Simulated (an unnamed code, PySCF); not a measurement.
Gas-phase reaction R1 + R2 → P1, each structure at its B3LYP-D3(BJ)/def2-TZVP stationary point, reached from a drawn start (curvature not checked).
R1: H2O (SMILES O), charge 0, multiplicity 1.
R2, H2MoO4 (SMILES [O]=[Mo](=[O])([OH])[OH]) (charge 0, multiplicity 1, Z-matrix in Å and degrees):
```
Mo
O 1 1.6885
O 1 1.6885 2 109.40
O 1 1.8827 2 110.06 3 -119.34
H 4 0.9636 1 123.59 2 -15.22
O 1 1.8827 2 108.67 3 120.19
H 6 0.9636 1 123.59 2 -134.99
```
P1, H4MoO5 (SMILES O.[O]=[Mo](=[O])([OH])[OH]) (charge 0, multiplicity 1):
```xyz
10

Mo     0.385    -1.064     0.077
O      1.187     0.143     0.968
O      1.509    -2.072    -0.684
O     -0.641    -0.193    -1.206
O     -0.708    -2.072     1.233
H     -0.748     0.777    -1.055
H     -0.741    -3.035     1.230
O     -0.429     2.345    -0.236
H     -0.069     3.094    -0.723
H      0.254     2.077     0.397
```

P less R. No zero-point or thermal terms; no spin–orbit coupling. One arrangement of each flexible species, with no search for the lowest. No counterpoise correction.

The values were computed with the unnamed code (Gaussian orbitals); PySCF for the D3/D4 terms. Each number belongs to the level named beside it. Elements past Kr take the def2 small-core potentials, without spin–orbit coupling.

**Question.** What reaction energy does HF/def2-TZVPPD give?

**Answer.** -5.2 kcal/mol

**Question.** Estimate the reaction energy that BHLYP-D3(BJ)/def2-TZVPPD returns for this input.

**Answer.** -10.3 kcal/mol

**Question.** What reaction energy does revPBE-D4/def2-TZVPPD give?

**Answer.** -9.7 kcal/mol

The unnamed code is an electronic-structure program.
